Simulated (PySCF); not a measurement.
## How the electrostatic solvation energy scales with the dielectric constant

System: CH4OSeZn (SMILES C[O][Zn][SeH]), singlet, at a GFN2-xTB geometry (such geometries of metal compounds can be far from the true shape). Level: PBE0/6-31G in PySCF. Sums are taken with unrounded values, so a last digit can differ.

IEF-PCM at a fixed geometry gives E(solvent) - E(gas) = -20.52 kcal/mol in dimethylsulfoxide (ε = 46.826). Other solvents: methanol (ε = 32.613), 2-propanol (ε = 19.264), tetrahydrofuran (ε = 7.4257).

Estimate the other solvents by scaling with f(ε) = (ε - 1)/(2ε + 1) (Onsager, for a dipole).

f = 0.4842 for dimethylsulfoxide; each estimate is -20.52 × f(ε)/0.4842.
| solvent | f(ε) | estimate (kcal/mol) | IEF-PCM run (kcal/mol) |
|---|---|---|---|
| methanol | 0.4774 | -20.23 | -20.12 |
| 2-propanol | 0.4621 | -19.58 | -19.23 |
| tetrahydrofuran | 0.4054 | -17.18 | -16.13 |
The scaling leaves out higher multipoles, the cavity's shape and the solute's polarisation. Cavity and dispersion terms are in neither column.
